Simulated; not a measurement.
```yaml
crystal:
  periodic: [false, false, false]
  atoms:
    - {symbol: Cu, position_ang: [0.196411, 0.115567, -1.207503]}
    - {symbol: Cu, position_ang: [0.334009, 0.546650, 1.305433]}
    - {symbol: Cu, position_ang: [1.027645, -1.653492, 0.377259]}
    - {symbol: Te, position_ang: [-0.465359, 2.468009, -0.171624]}
    - {symbol: Te, position_ang: [-1.246507, -1.605818, 1.426654]}
    - {symbol: Te, position_ang: [2.635010, -0.643669, -1.304112]}
    - {symbol: Te, position_ang: [-2.242701, -0.933056, -1.150434]}
    - {symbol: Te, position_ang: [2.850808, 0.052637, 1.434513]}
    - {symbol: Te, position_ang: [-3.089317, 1.653181, -0.710196]}
basis:
  gaussian: {orbitals: def2-TZVP, initial_orbitals: start.molden}
magnetization: {spin_polarized: true, initial_magnetization: 1}
hamiltonian: {xc: pbe0, dispersion: d4}
scf: {omitted_lower_state_checks: [starts]}
output: {orbitals: {seedname: orbitals}}
```

The file start.molden holds the orbitals of an earlier run on this structure, at another level or in another basis.

```sh
$ dft run in.yaml --threads 4 --pin off --events-out ev --progress --plain --max-ram 6963MiB
```

Q: Does this run fit into the memory that it is given?

A: No. It has 435 basis functions, and the program plans for 11 GiB where 7 GiB are given.

Run time: the PBE0-D4/def2-TZVP single point behind this (9 atoms in its input) lasted 13 s of wall time on 4 threads of Arm Neoverse V2. The host was shared with other jobs. The program was a development build.
